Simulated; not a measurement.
Born–Oppenheimer molecular dynamics of C$_{3}$H$_{10}$O$_{2}$Si (16 atoms, charge 0, multiplicity 1). It goes on from the last frame of an earlier run, with new velocities.

Computed with RKS r2SCAN-D4/STO-3G.

```yaml
ensemble: NVT, Langevin thermostat
time_step: 2 fs
steps_asked: 120
set_temperature: 1000 K
friction: 0.005 /fs
seed: 277023
```

Frames 4 fs apart, positions in Å.

Velocities at 80.0 fs (Å/ps):

```
C -1.13 -10.58 -7.54
C -15.49 -10.44 1.85
O -0.09 -5.22 7.61
Si -0.09 0.03 3.94
C 4.56 -0.27 -7.46
O -13.43 -0.35 -8.42
H -32.44 3.35 -11.15
H -13.63 5.02 -16.32
H -21.85 -31.35 11.03
H 13.21 -10.22 -41.80
H -7.99 -14.57 -13.25
H 37.39 17.65 18.83
H -2.83 -9.03 -3.65
H 6.48 22.35 -45.74
H 40.40 -18.83 -19.71
H -10.55 35.13 10.72
```

```xyz
16
Properties=species:S:1:pos:R:3 time_fs=80.0 energy_less_start_eV=1.576 T=689
C 0.348 -2.792 -0.637
C 0.388 -1.668 0.511
O -0.283 -0.544 -0.176
Si 0.015 1.045 0.588
C -0.257 2.316 -1.003
O -1.027 1.448 1.842
H -0.772 -3.046 -0.922
H 1.049 -2.545 -1.495
H 0.700 -3.785 -0.275
H 1.498 -1.413 0.562
H 0.005 -1.947 1.546
H 1.332 1.214 1.209
H -1.173 2.860 -0.692
H -0.609 1.937 -2.024
H 0.751 2.944 -1.079
H -1.780 1.765 1.216
16
Properties=species:S:1:pos:R:3 time_fs=84.0 energy_less_start_eV=1.416 T=672
C 0.328 -2.847 -0.657
C 0.341 -1.705 0.496
O -0.287 -0.555 -0.144
Si 0.020 1.046 0.595
C -0.234 2.309 -1.033
O -1.082 1.448 1.810
H -0.690 -2.956 -0.966
H 0.907 -2.509 -1.504
H 0.657 -3.832 -0.244
H 1.458 -1.478 0.475
H -0.022 -2.011 1.482
H 1.424 1.264 1.245
H -1.111 2.892 -0.718
H -0.502 2.002 -2.049
H 0.704 2.819 -1.129
H -1.855 1.902 1.319
16
Properties=species:S:1:pos:R:3 time_fs=88.0 energy_less_start_eV=1.212 T=810
C 0.301 -2.902 -0.646
C 0.323 -1.746 0.442
O -0.291 -0.551 -0.113
Si 0.035 1.052 0.586
C -0.214 2.278 -1.034
O -1.137 1.450 1.780
H -0.744 -2.916 -1.089
H 0.795 -2.484 -1.551
H 0.686 -3.820 -0.254
H 1.388 -1.569 0.610
H -0.079 -2.103 1.454
H 1.309 1.226 1.163
H -0.945 3.055 -0.731
H -0.384 1.883 -2.044
H 0.722 2.893 -1.144
H -1.929 1.999 1.449
16
Properties=species:S:1:pos:R:3 time_fs=92.0 energy_less_start_eV=1.415 T=792
C 0.252 -2.924 -0.649
C 0.312 -1.795 0.391
O -0.300 -0.540 -0.087
Si 0.037 1.064 0.558
C -0.182 2.248 -1.010
O -1.187 1.446 1.762
H -0.778 -3.049 -1.064
H 0.817 -2.559 -1.517
H 0.715 -3.919 -0.274
H 1.424 -1.623 0.822
H -0.150 -2.148 1.319
H 1.341 1.123 1.153
H -0.815 3.155 -0.806
H -0.341 1.691 -2.001
H 0.745 2.905 -1.145
H -1.899 2.102 1.448
16
Properties=species:S:1:pos:R:3 time_fs=96.0 energy_less_start_eV=1.496 T=804
C 0.225 -2.935 -0.662
C 0.322 -1.821 0.370
O -0.319 -0.532 -0.071
Si 0.031 1.075 0.526
C -0.128 2.225 -0.974
O -1.222 1.435 1.750
H -0.796 -3.233 -0.926
H 0.912 -2.716 -1.501
H 0.624 -3.824 -0.321
H 1.232 -1.704 0.832
H -0.353 -2.229 1.216
H 1.438 1.029 1.214
H -0.823 3.027 -0.913
H -0.338 1.587 -1.772
H 0.804 2.698 -1.164
H -1.797 2.193 1.334
16
Properties=species:S:1:pos:R:3 time_fs=100.0 energy_less_start_eV=2.079 T=574
C 0.216 -2.941 -0.693
C 0.283 -1.830 0.375
O -0.332 -0.526 -0.067
Si 0.026 1.081 0.503
C -0.068 2.195 -0.917
O -1.244 1.418 1.735
H -0.879 -3.280 -0.886
H 0.879 -2.879 -1.557
H 0.638 -3.919 -0.161
H 1.349 -1.758 0.902
H -0.480 -2.254 1.053
H 1.275 0.994 1.175
H -0.973 2.896 -0.974
H -0.400 1.411 -1.742
H 1.017 2.538 -1.221
H -1.656 2.202 1.230
16
Properties=species:S:1:pos:R:3 time_fs=104.0 energy_less_start_eV=2.069 T=614
C 0.210 -2.997 -0.716
C 0.238 -1.812 0.386
O -0.329 -0.526 -0.067
Si 0.016 1.069 0.498
C -0.008 2.159 -0.907
O -1.245 1.394 1.705
H -0.793 -3.167 -0.928
H 0.743 -2.961 -1.689
H 0.547 -3.759 -0.073
H 1.219 -1.831 0.858
H -0.534 -2.253 1.071
H 1.251 1.006 1.195
H -0.840 2.778 -0.965
H -0.315 1.436 -1.589
H 0.906 2.421 -1.243
H -1.606 2.217 1.204
16
Properties=species:S:1:pos:R:3 time_fs=108.0 energy_less_start_eV=1.769 T=744
C 0.219 -3.038 -0.734
C 0.163 -1.785 0.379
O -0.312 -0.529 -0.077
Si 0.006 1.037 0.517
C 0.027 2.119 -0.905
O -1.227 1.378 1.656
H -0.907 -3.119 -1.030
H 0.678 -2.954 -1.715
H 0.538 -3.846 0.010
H 1.198 -1.831 0.861
H -0.500 -2.229 1.188
H 1.372 1.059 1.242
H -0.730 2.977 -0.904
H -0.256 1.322 -1.695
H 1.016 2.543 -1.331
H -1.663 2.221 1.273
16
Properties=species:S:1:pos:R:3 time_fs=112.0 energy_less_start_eV=1.345 T=906
C 0.187 -3.052 -0.731
C 0.096 -1.778 0.367
O -0.292 -0.532 -0.098
Si 0.012 0.994 0.563
C 0.060 2.097 -0.942
O -1.213 1.361 1.611
H -0.816 -3.151 -1.056
H 0.803 -2.901 -1.655
H 0.552 -3.935 -0.147
H 1.179 -1.721 0.853
H -0.467 -2.167 1.236
H 1.296 1.091 1.195
H -0.547 3.000 -0.902
H -0.239 1.421 -1.776
H 0.954 2.578 -1.249
H -1.742 2.179 1.380
16
Properties=species:S:1:pos:R:3 time_fs=116.0 energy_less_start_eV=1.429 T=844
C 0.154 -3.034 -0.711
C 0.082 -1.798 0.371
O -0.288 -0.525 -0.140
Si 0.022 0.954 0.612
C 0.081 2.080 -0.995
O -1.210 1.334 1.585
H -0.862 -3.270 -1.156
H 0.906 -2.824 -1.465
H 0.538 -4.001 -0.360
H 1.040 -1.665 0.744
H -0.560 -2.104 1.265
H 1.286 1.077 1.248
H -0.530 2.985 -0.897
H -0.241 1.614 -1.925
H 1.130 2.524 -1.122
H -1.743 2.167 1.423
16
Properties=species:S:1:pos:R:3 time_fs=120.0 energy_less_start_eV=1.724 T=694
C 0.108 -2.997 -0.686
C 0.065 -1.842 0.381
O -0.296 -0.524 -0.202
Si 0.034 0.928 0.637
C 0.117 2.081 -1.035
O -1.222 1.304 1.582
H -0.799 -3.287 -1.230
H 0.938 -2.665 -1.376
H 0.494 -4.035 -0.369
H 1.202 -1.706 0.777
H -0.618 -2.073 1.211
H 1.357 1.009 1.429
H -0.530 2.983 -0.867
H -0.221 1.722 -2.082
H 1.185 2.354 -1.027
H -1.658 2.192 1.375
16
Properties=species:S:1:pos:R:3 time_fs=124.0 energy_less_start_eV=1.644 T=801
C 0.087 -2.970 -0.665
C 0.077 -1.871 0.402
O -0.305 -0.536 -0.273
Si 0.058 0.906 0.632
C 0.146 2.090 -1.060
O -1.257 1.286 1.602
H -0.792 -3.132 -1.310
H 0.824 -2.553 -1.337
H 0.401 -3.892 -0.263
H 1.052 -1.876 0.767
H -0.679 -2.113 1.210
H 1.224 0.903 1.523
H -0.401 2.976 -0.836
H -0.104 1.756 -2.002
H 1.217 2.223 -0.995
H -1.541 2.215 1.268
```

Of the whole run (240 fs, mean temperature of the second half 800 K): The mean temperature of the second half is 20 % below the set value. A step of 2 fs is long for free X–H stretches (periods near 10 fs) and can bias their spread and the temperature. A run of 0.24 ps of so small a system gives no equilibrium averages. Limits of this set-up: minimal basis.

Run time: 8.5 min on 1 thread of Arm Neoverse V1, with other jobs on the host, peak memory 0.22 GiB.
